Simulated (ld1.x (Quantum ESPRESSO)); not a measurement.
# PBEsol PAW dataset for uranium, scalar-relativistic all-electron reference.

Input for ld1.x (Quantum ESPRESSO) 7.5:

```
&input
   title='U', zed=92., rel=1, dft='PBESOL', iswitch=3,
   config='[Rn] 5f3 6d1 7s1.5 7p0.5',
   nld=4, rlderiv=4.05, eminld=-6.0, emaxld=5.0, deld=0.02
 /
 &inputp
   pseudotype=3, lpaw=.true., tm=.true., lloc=-1, rcloc=1.60,
   nlcc=.true., new_core_ps=.true., rcore=1.55,
   which_augfun='GAUSS', rmatch_augfun=0.90,
   file_pseudopw='U.UPF', file_wfcaegen='ae.wfc', file_wfcncgen='nc.wfc', file_beta='beta', file_chi='chi', file_wfcusgen='us.wfc'
 /
8
6S  1  0   2.00   0.00  2.30  2.55  0.0
7S  2  0   1.50   0.00  2.30  2.55  0.0
6P  2  1   6.00   0.00  2.35  2.80  0.0
7P  3  1   0.50   0.00  2.35  2.80  0.0
6D  3  2   1.00   0.00  2.70  3.75  0.0
6D  3  2   0.00   1.55  2.70  3.75  0.0
5F  4  3   3.00   0.00  1.20  1.50  0.0
5F  4  3   0.00   0.10  1.20  1.50  0.0
 &test
   configts(1)='5f3 6s2 6p6 6d1 7s1.5 7p0.5'
 /
```

Command:

```bash
ld1.x < U.in > U.out
```

The program printed (shortened: banner, matrices, multipoles, cross overlaps and the repeated all-electron block are left out):

```
[... start of the log left out ...]
     s(7S/7S) =  1.000000  <r> =   4.0052  <r2> =   18.1136  r(max) =   3.4581
     s(7P/7P) =  1.000000  <r> =   5.8997  <r2> =   39.8959  r(max) =   4.9072

     ------------------------ End of All-electron run ------------------------

     --------------------- Generating PAW atomic setup --------------------

      Generating local potential from pseudized AE potential:
      Matching radius rcloc =   1.6000

      Local pseudo, rcloc= 1.613 Estimated cut-off energy=     9.59 Ry

      Computing core charge for nlcc:

       r > 1.55 : true rho core
      Core charge pseudized with two Bessel functions
      Integrated core pseudo-charge :  11.49
      Wfc-us  6S rcutus= 2.530  Estimated cut-off energy=     8.91 Ry
      Wfc-us  7S rcutus= 2.530  Estimated cut-off energy=    18.01 Ry
      Wfc-us  6P rcutus= 2.796  Estimated cut-off energy=    10.97 Ry
      Wfc-us  7P rcutus= 2.796  Estimated cut-off energy=    20.10 Ry
      Wfc-us  6D rcutus= 3.774  Estimated cut-off energy=     8.14 Ry
      Wfc-us  6D rcutus= 3.774  Estimated cut-off energy=     7.66 Ry
      Wfc-us  5F rcutus= 1.497  Estimated cut-off energy=    69.73 Ry
      Wfc-us  5F rcutus= 1.497  Estimated cut-off energy=    71.20 Ry

     Required augmentation: GAUSS   radius:    0.900000
     Message from routine us2paw:
     GAUSS augmentation functions are ususally harder than BESSEL; use BESSEL instead unless you have discontinuity in local potential

 %%%%%%%%%%%%%%%%%%%%%%%%%%%%%%%%%%%%%%%%%%%%%%%%%%%%%%%%%%%%%%%%%%%%%%%%%%%%%%
     Error in routine new_paw_hamiltonian (1):
     negative rho
 %%%%%%%%%%%%%%%%%%%%%%%%%%%%%%%%%%%%%%%%%%%%%%%%%%%%%%%%%%%%%%%%%%%%%%%%%%%%%%

     stopping ...
```

The run stopped because the spherical valence density built from the smooth waves and the augmentation charge turned negative at some radius.

The run took about 1.4 s on one core of a shared server CPU.
